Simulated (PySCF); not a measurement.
Isomers C₈H₄F₂O₂:

A. `O=C(F)c1ccc(C(=O)F)cc1`
B. SMILES O=C(F)c1cccc(C(=O)F)c1
C. 1,2-benzenedicarbonyl difluoride (SMILES O=C(F)c1ccccc1C(=O)F)

Spectrum 1. ¹H NMR (500 MHz, computed): δ 8.34 (m, 2H), 8.06 (m, 2H). ¹³C{¹H} NMR (computed): δ 166.9 (C), 139.4 (CH), 139.2 (CH), 134.8 (C).

Spectrum 2. ¹H NMR (500 MHz, computed): δ 8.67 (m, 4H). ¹³C{¹H} NMR (computed): δ 164.8 (C), 139.5 (CH), 135.8 (C).

Spectrum 3. ¹H NMR (500 MHz, computed): δ 9.15 (m, 1H), 8.88 (m, 2H), 8.07 (t, 1H). ¹³C{¹H} NMR (computed): δ 164.9 (C), 146.9 (CH), 142.2 (CH), 135.3 (CH), 131.0 (C).

[PySCF 2.14.0 with density-fitted response routines: shieldings: GIAO PBE0/pcSseg-1; geometry from GFN2-xTB; one conformer; non-relativistic Hamiltonian; equivalent nuclei averaged; no solvent model]

Referencing at the same level of theory: ¹H, ¹³C against TMS. Splittings of carbon signals by F and P are missing where no couplings were computed. Where no couplings were computed, multiplicities follow the n + 1 count of equivalent neighbours, and m marks all less simple cases (inequivalent or close neighbours, rings, F or P nearby). Shifts are as computed. Against solution values, carbons near 30 ppm lie about +3 ppm off and those near 130 ppm about +5 ppm. Of 1211 compounds with measured shifts, 218 miss one by over three times the rms of a fit or turn the order of signals round; such compounds aren't used in these exercises.

Problem. Which spectrum belongs to which compound?

Solution. 1–C, 2–A, 3–B.

- Spectrum 1 (C): 4 ¹³C signals; δC 139.4 is an aromatic CH; δC 139.2 is an aromatic CH.
- Spectrum 2 (A): 3 ¹³C signals; δC 139.5 is an aromatic CH; δH 8.67 is the hydrogen on an aromatic CH.
- Spectrum 3 (B): 5 ¹³C signals; δC 135.3 is an aromatic CH; δH 9.15 is the hydrogen on an aromatic CH.

Timing: 3 timed runs behind this (PBE0/pcSseg-1 NMR shielding; inputs of 16 atoms) took 39 s to 3.2 min of wall time each, on one thread of Arm Neoverse V2 (where recorded). Some hosts were shared, so the times are rough.
